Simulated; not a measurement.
The numbers below are computed, except where a source is named.
Zr9+, 31 electrons, occupied as [Ar] 3d10 4s2 4p(1/2: 1, 3/2: 0).

Code: a radial shooting solver on a logarithmic mesh with Libxc functionals. Model: Dirac Kohn-Sham, relativistic LDA (MacDonald-Vosko exchange, VWN5 correlation), spin-unpolarised, spherical densities, finite nucleus; Fermi nuclear charge, rms radius 4.2694 fm.

Energy parts (eV):
| part | energy |
|---|---|
| total | -97058.633 |
| kinetic | 100081.572 |
| electron-nucleus | -229440.181 |
| Hartree | 35051.445 |
| exchange-correlation | -2751.468 |

Orbitals (lengths in bohr, moments of r in powers of bohr; r(max) is where P^2 peaks; r(90%) holds 90 % of the orbital's charge):
| orbital | occ. | eigenvalue (eV) | r(90%) | r(max) | <r^4> | small-component weight |
|---|---|---|---|---|---|---|
| 1s1/2 | 2 | -17882.00 | 0.0666 | 0.02423 | 8.984e-06 | 2.11e-02 |
| 2s1/2 | 2 | -2614.451 | 0.252 | 0.1375 | 0.001687 | 4.29e-03 |
| 2p1/2 | 2 | -2410.892 | 0.227 | 0.1071 | 0.001126 | 4.30e-03 |
| 2p3/2 | 4 | -2325.612 | 0.233 | 0.1107 | 0.001247 | 4.17e-03 |
| 3s1/2 | 2 | -554.0831 | 0.677 | 0.4087 | 0.08959 | 1.12e-03 |
| 3p1/2 | 2 | -477.6498 | 0.686 | 0.3957 | 0.09369 | 1.08e-03 |
| 3p3/2 | 4 | -463.8880 | 0.701 | 0.4048 | 0.1020 | 1.04e-03 |
| 3d3/2 | 4 | -328.0248 | 0.713 | 0.3433 | 0.1097 | 9.32e-04 |
| 3d5/2 | 6 | -325.4720 | 0.718 | 0.3460 | 0.1126 | 9.22e-04 |
| 4s1/2 | 2 | -186.9944 | 1.56 | 1.020 | 2.561 | 3.08e-04 |
| 4p1/2 | 1 | -163.1001 | 1.66 | 1.068 | 3.236 | 2.80e-04 |
| 4p3/2 | 0 | -160.4447 | 1.68 | 1.087 | 3.434 | 2.74e-04 |

The highest occupied level is 4p1/2 at -163.10 eV. The electron density at the nucleus is 7.403e+04 e/bohr^3.

Cost: the run behind this needed 0.18 s of wall time on one thread (processor not recorded).
